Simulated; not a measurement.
Values are calculated unless marked as measured or tabulated.
Question: These are the eigenvalues of the occupied orbitals of an atom or ion with whole-number occupations (Ry). Level of theory: Dirac Kohn-Sham, BLYP, spin-unpolarised, spherical densities, finite nucleus; Fermi nuclear charge, rms radius of each element as measured or else 0.836 A^(1/3) + 0.57 fm (a radial shooting solver on a logarithmic mesh with Libxc functionals).

| orbital | eigenvalue |
|---|---|
| 1s1/2 | -12151.35 |
| 2s1/2 | -2416.360 |
| 2p1/2 | -2347.997 |
| 2p3/2 | -1762.093 |
| 3s1/2 | -647.7398 |
| 3p1/2 | -615.0203 |
| 3p3/2 | -475.1575 |
| 3d3/2 | -423.8373 |
| 3d5/2 | -398.3433 |
| 4s1/2 | -189.3249 |
| 4p1/2 | -173.6734 |
| 4p3/2 | -134.6838 |
| 4d3/2 | -110.1687 |
| 4d5/2 | -103.5197 |
| 4f5/2 | -71.27045 |
| 4f7/2 | -69.35949 |
| 5s1/2 | -56.83379 |
| 5p1/2 | -50.06267 |
| 5p3/2 | -39.25422 |
| 5d3/2 | -29.28696 |
| 5d5/2 | -27.67109 |
| 6s1/2 | -19.47714 |
| 6p1/2 | -17.00672 |
| 5f5/2 | -16.02042 |
| 5f7/2 | -15.68896 |
| 6p3/2 | -14.41650 |

Which element is it, and in what charge state? The configuration may be excited. Open shells, if any, fill j = l - 1/2 first.

Answer: Z = 106, seaborgium, charge +11: Sg11+ in [Rn] 5f9. The list shows which subshells hold electrons but not how many an open one holds; the 1s level, -6075.7 hartree, gives Z - s = 110.2 by -(Z - s)^2/2, which with screening and relativity narrows Z to a few neighbours, and the depths of the outer levels then fix element, charge and occupations together.

The run behind this took 0.24 s on one thread (processor not recorded).
